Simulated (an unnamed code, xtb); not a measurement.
One start, two levels: [H11Si5]+ (intended: bonds 11 H–Si, 4 Si–Si), torsions set: Si3-Si2-Si4-H11 = -60 deg, Si3-Si2-Si5-H14 = 180 deg.

```xyz
16

Si     0.7022     0.4864     2.1413
Si     0.0097     0.0074    -0.0366
Si    -2.3865    -0.0866     0.1417
Si     0.9561    -2.1406    -0.5804
Si     0.8453     1.8346    -1.3605
H      0.4344     1.6682     2.9756
H      1.5203    -0.2903     3.0842
H     -2.9057     1.1900     0.6222
H     -2.9193    -0.4013    -1.1791
H     -2.7169    -1.1415     1.0990
H      0.5896    -3.0662     0.4856
H      0.4383    -2.6017    -1.8644
H      2.4091    -2.0057    -0.6570
H      2.3066     1.7757    -1.3877
H      0.3198     1.6820    -2.7134
H      0.3968     3.0894    -0.7699
```
Charge +1, spin multiplicity 1.

With GFN2-xTB in xtb the first stationary point (minimum) lies 0.16 kcal/mol below the start; the intended bonds are there; point group Cs.

Task: What does B3LYP (VWN5)/def2-TZVP, restricted (unnamed code) give from the same start?

Result: A different structure: the first stationary point (minimum) lies 16.3 kcal/mol below the start; it rearranges (lost Si2–Si3; formed Si1–Si3, Si2–H9); point group Cs.
Bond lengths (Å): Si1–Si2 2.353, Si1–Si3 2.323, Si1–H6 1.472, Si1–H7 1.472, Si2–Si4 2.378, Si2–Si5 2.378, Si2–H9 1.694, Si3–H8 1.474, Si3–H9 1.667, Si3–H10 1.474, Si4–H11 1.477, Si4–H12 1.476, Si4–H13 1.477, Si5–H14 1.477 (the first ones only); angles (°): Si2–Si1–Si3 71.2, Si2–Si1–H6 115.9, Si2–Si1–H7 115.9, Si3–Si1–H6 114.5, Si3–Si1–H7 114.5, H6–Si1–H7 116.8, Si1–Si2–Si4 117.2, Si1–Si2–Si5 117.1, Si1–Si2–H9 89.4, Si4–Si2–Si5 123.4, Si4–Si2–H9 97.7, Si5–Si2–H9 97.7, Si1–Si3–H8 121.0, Si1–Si3–H9 91.2 (the first ones only).  Bonds are judged by distance (1.2 times the sum of covalent radii, 1.32 for bridging hydrogen, 1.5 where pieces are held stiffly; atoms across a flat four-ring of two O, N, S or halogen bridges, and doubly bridged s-block atoms, are not joined).
